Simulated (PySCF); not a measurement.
Series: (BN)n rings. Isolated molecules, 0 K electronic values unless said otherwise. Each species was relaxed from one start; no search for lower structures was made at this level. Multiplicities of some members were assumed. All members: neutral, multiplicity 1. Level: PBE0-D3(BJ)/def2-SVP // CAM-B3LYP-D3(BJ)/def2-SVP (PySCF), beside PBE-D3(BJ)/def2-SVP // CAM-B3LYP-D3(BJ)/def2-SVP (PySCF) at the same geometries.  Orbital energies are measured against the vacuum level.

| species | HOMO, PBE (eV) | HOMO, PBE0-D3(BJ) (eV) |
|---|---|---|
| cyclo-B5N5 | -7.12 | -8.38 |
| cyclo-B11N11 | -6.55 | -7.76 |
| cyclo-B6N6 | -6.49 | -7.73 |
| cyclo-B8N8 | -6.45 | -7.67 |
| cyclo-B10N10 | -6.41 | withheld |
| cyclo-B12N12 | -6.38 | -7.58 |

Question: Fit y = a + b·x, y being the HOMO at the first level, to the 5 complete rows by least squares, with x = the PBE value in eV. Give a, b and the rms residual, and predict the withheld value.

Answer: Means of the 5 rows: x̄ = -6.598, ȳ = -7.824 eV. Σ(x − x̄)² = 0.35588 and Σ(x − x̄)(y − ȳ) = 0.37944, so b = 1.066 and a = ȳ − b·x̄ = -0.791 eV. The rms residual is 0.012 eV. At x = -6.41 the line gives -7.62 eV. The run for cyclo-B10N10 gave -7.61 eV, so the line is off by 0.01 eV, within twice the rms residual.

Codes: PySCF.
